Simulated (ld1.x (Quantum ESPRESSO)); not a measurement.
# LDA (PZ) TM dataset for nobelium (No), fully relativistic all-electron reference.

* Element: No
* Generator: ld1.x (Quantum ESPRESSO) 7.5
* Type: norm-conserving Troullier–Martins (Kleinman–Bylander form)
* Functional: LDA (PZ)
* Relativity: fully relativistic
* Frozen core: [Xe] 4f14 5d10 5f14
* Valence charge: 10
* Reference configuration: 6s2 6p6 6d0 7s2 7p0
* Partial waves: 6s (bound): rc 1.60 bohr; 6p (bound): rc 1.65 bohr; 6d (bound, empty): rc 2.40 bohr; 6f channel at 0.1 Ry: rc 3.02 bohr
* Local potential: all-electron potential smoothed inside 1.60 bohr (lloc = -1)
* Core correction: none

Open shells are filled in proportion to 2j + 1 (rel_dist='average').

Occupied shells without a wave of their own: 7s. They enter only through the test configuration that unscreens the potential.

Poles of the logarithmic derivatives, all-electron (AE) and pseudo (PS). s: poles at 1.1 (AE) and 0.7, 2.5 (PS) Ry. p1/2: poles at -2.8, 2.0 (AE) and -2.8, 1.9 (PS) Ry. p3/2: poles at -1.6, 2.9 (AE) and -1.6, 2.7 (PS) Ry. d3/2: poles at 0.6, 4.8 (AE) and 0.6, 4.5 (PS) Ry. d5/2: poles at 0.7 (AE) and 0.7, 4.6 (PS) Ry. f5/2: poles at -0.5, 3.1 (AE) and 2.1 (PS) Ry. f7/2: poles at -0.3, 3.1 (AE) and -1.5, 2.1 (PS) Ry. Test radius 3.30 bohr.

- Configuration tests: 2 of 7 tests not solved or not reliable; not counted: 6s2 6p6 6d0 7s0 7p2 (solver errors, printed error -945 eV); 6s2 6p6 6d0 7s1 7p1 (pseudo-atom not self-consistent, printed error -942 eV)

A Bessel basis up to 400 Ry misses an occupied level by 0.02 Ry, so cutoffs and ghosts were not judged. The potential misses its own reference levels by up to 0.3 eV.

Run time: the calculation behind this took 6.5 s (wall time) on one thread (processor not recorded).
